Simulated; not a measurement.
Species: Tb2+. Configuration: [Xe] 4f9 (the NIST ground configuration).

All-electron calculation, Dirac Kohn-Sham, LDA (Slater exchange, Perdew-Wang correlation), spin-unpolarised, spherical densities, finite nucleus; open shells fill j = l - 1/2 first; Fermi nuclear charge, rms radius 5.06 fm. Program: a radial shooting solver on a logarithmic mesh with Libxc functionals.

Energy parts (hartree):
| part | energy |
|---|---|
| total | -11709.6027 |
| kinetic | 12801.0290 |
| electron-nucleus | -28800.1413 |
| Hartree | 4538.6328 |
| exchange-correlation | -249.1232 |

Orbitals (lengths in bohr, moments of r in powers of bohr):
| orbital | occ. | eigenvalue (hartree) | <r> | small-component weight |
|---|---|---|---|---|
| 1s1/2 | 2 | -1902.176 | 0.02152 | 5.87e-02 |
| 2s1/2 | 2 | -315.6246 | 0.09102 | 1.30e-02 |
| 2p1/2 | 2 | -300.1107 | 0.07592 | 1.31e-02 |
| 2p3/2 | 4 | -272.7066 | 0.08286 | 1.21e-02 |
| 3s1/2 | 2 | -70.36594 | 0.2392 | 4.13e-03 |
| 3p1/2 | 2 | -63.59725 | 0.2288 | 4.08e-03 |
| 3p3/2 | 4 | -57.94251 | 0.2420 | 3.80e-03 |
| 3d3/2 | 4 | -46.22627 | 0.2142 | 3.69e-03 |
| 3d5/2 | 6 | -44.99121 | 0.2183 | 3.61e-03 |
| 4s1/2 | 2 | -14.31775 | 0.5418 | 1.32e-03 |
| 4p1/2 | 2 | -11.66581 | 0.5530 | 1.24e-03 |
| 4p3/2 | 4 | -10.40102 | 0.5835 | 1.14e-03 |
| 4d3/2 | 4 | -6.02365 | 0.6182 | 9.71e-04 |
| 4d5/2 | 6 | -5.79534 | 0.6291 | 9.44e-04 |
| 4f5/2 | 6 | -0.63999 | 0.8855 | 5.38e-04 |
| 4f7/2 | 3 | -0.61103 | 0.9031 | 5.25e-04 |
| 5s1/2 | 2 | -2.26079 | 1.326 | 2.72e-04 |
| 5p1/2 | 2 | -1.54427 | 1.493 | 2.14e-04 |
| 5p3/2 | 4 | -1.38013 | 1.594 | 1.88e-04 |
| 5d3/2 | 0 | -0.51226 | 2.427 | 7.79e-05 |
| 5d5/2 | 0 | -0.50025 | 2.478 | 7.45e-05 |
| 5f5/2 | 0 | -0.14098 | 7.345 | 9.05e-06 |
| 5f7/2 | 0 | -0.14075 | 7.367 | 9.29e-06 |
| 6s1/2 | 0 | -0.52642 | 3.382 | 4.70e-05 |
| 6p1/2 | 0 | -0.37992 | 4.043 | 3.45e-05 |
| 6p3/2 | 0 | -0.35768 | 4.256 | 3.20e-05 |

The highest occupied level is 4f7/2 at -16.627 eV. For comparison, the ionisation energy in NIST's Atomic Spectra Database is 21.82 eV (semi-empirical). In exact Kohn-Sham theory the highest level is minus the ionisation energy, but local and semilocal functionals leave it too shallow, through self-interaction and a potential that decays too fast; potentials with the right tail come closer. Summed over all electrons, <r^2> = 38.86 bohr^2, which gives a Langevin (diamagnetic) susceptibility term of -30.8 x 10^-6 cm^3/mol. The density falls to 0.001 e/bohr^3 at r = 3.43 bohr. The electron density at the nucleus is 6.839e+05 e/bohr^3.

Run on one thread of a shared host, so times are rough (Arm Neoverse V2): 0.17 s of CPU time, 0.17 s wall, 14 iterations on 2299 mesh points.

Beside tabulated values, note that spin-unpolarised runs miss the spin-polarisation part of the exchange energy of open shells.
